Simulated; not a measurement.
`BC1C=N1` + H–F → `FC1C=N1` + BH₃ at 500 K and 1 bar (substitution at a C–B bond).

Isolated molecules relaxed with PBE0-D4/def2-TZVP; ΔE leaves out vibrations. CCSD(T)/CBS adds triple-zeta CCSD(T) − MP2 to the extrapolated MP2 energy (def2 sets, frozen cores). This one scheme is used for every species.

```csv
species,CCSD(T)/CBS energy (Eh),H − E (kJ/mol),S (J/(mol·K))
`BC1C=N1`,-157.89968,178.6,322.9
H–F,-100.39570,39.4,188.7
`FC1C=N1`,-231.70883,125.1,297.9
BH₃,-26.55200,86.8,208.8
```

H − E and S are ideal-gas, rigid-rotor, harmonic terms from PBE0-D4/def2-TZVP, for one conformer and one mirror image of each species. 1 Eh = 2625.50 kJ/mol, R = 8.31446 J/(mol·K).

Task: By hand: ΔE, ΔH, ΔS and ΔG.

Result: ΔE = (-231.70883) + (-26.55200) − (-157.89968) − (-100.39570) = 0.03455 Eh = 90.7 kJ/mol. Δ(H − E) = 125.1 + 86.8 − 178.6 − 39.4 = -6.1, so ΔH = 84.6 kJ/mol. ΔS = 297.9 + 208.8 − 322.9 − 188.7 = -4.9 J/(mol·K). ΔG = 84.6 − 500 × (-4.9)/1000 = 87.0 kJ/mol.

Task: By hand: the equilibrium constant, and the temperature at which ΔG would vanish if ΔH and ΔS stayed fixed.

Result: log₁₀ K = −ΔG/(RT ln 10) = -9.1. ΔH and −TΔS have one sign here, so there is no such temperature. One of them is within its doubt of zero, so this could turn.

The number of gas molecules stays the same, so ΔS is small and ΔH decides. A doubt of 5 kJ/mol in ΔE shifts log₁₀ K by 0.5 here. Other conformers and mirror images would add mixing entropy, several J/(mol·K) or more a flexible species. These are equilibria of isolated gas molecules and say nothing of rates. Largest T1 diagnostic: 0.013 (customary marks: 0.02 for closed shells, 0.045 for open ones).

Wall times of runs on species here (2 to 8 atoms): PBE0-D4/def2-TZVP relaxation (4 runs), 0.76 to 22 s each; PBE0-D4/def2-TZVP vibrational analysis (4 runs), 1.2 to 80 s each. They ran on 2 threads of Arm Neoverse V1 (where recorded). Some hosts were shared with other jobs. The program was a development build.
